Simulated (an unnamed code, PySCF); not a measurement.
Gas-phase reaction R1 → P1, each structure at its B3LYP-D3(BJ)/def2-TZVP stationary point, reached from a drawn start; harmonic modes at that level show minima.
R1, B2ClH5O (SMILES BOB.Cl) (charge 0, multiplicity 1):
```xyz
9

O     -0.150     0.331     0.712
B     -1.301    -0.330     0.669
H     -1.537    -1.015    -0.289
H     -2.072    -0.231     1.573
B      1.059     0.879     0.509
H      1.114     1.940    -0.029
H      2.017     0.303     0.920
H     -0.118    -1.070    -1.733
Cl     0.989    -0.807    -2.333
```
P1, B2ClH5O (SMILES BCl.BO) (charge 0, multiplicity 1):
| atom | x (Å) | y (Å) | z (Å) |
|---|---|---|---|
| B | -0.6549 | -2.0343 | 0.0023 |
| H | -0.9619 | -3.1742 | 0.1073 |
| H | -1.4221 | -1.1337 | -0.0135 |
| Cl | 1.0459 | -1.6637 | -0.1363 |
| B | 0.4596 | 1.5227 | -0.4047 |
| H | -0.1565 | 1.2276 | -1.3809 |
| H | 1.6350 | 1.7439 | -0.4297 |
| O | -0.2416 | 1.6341 | 0.7474 |
| H | 0.2963 | 1.8778 | 1.5080 |

P less R. No zero-point or thermal terms. One arrangement of each flexible species, with no search for the lowest. No counterpoise correction.

Run with the unnamed code (Gaussian basis) for Hartree–Fock, density functionals and correlated methods; PySCF for the D3/D4 terms. Each number belongs to the level named beside it.

One of these levels gives 5.33 kcal/mol for the reaction energy. Name it.
A. revPBE-D3(BJ)/def2-TZVPPD
B. B97M-V/def2-TZVPPD
C. HF/aug-cc-pV(T+d)Z
D. SVWN5/def2-TZVPPD

B, B97M-V/def2-TZVPPD. The others give 4.49 (HF/aug-cc-pV(T+d)Z), 8.44 (SVWN5/def2-TZVPPD), 3.97 (revPBE-D3(BJ)/def2-TZVPPD)

The unnamed code is a program for electronic structure.
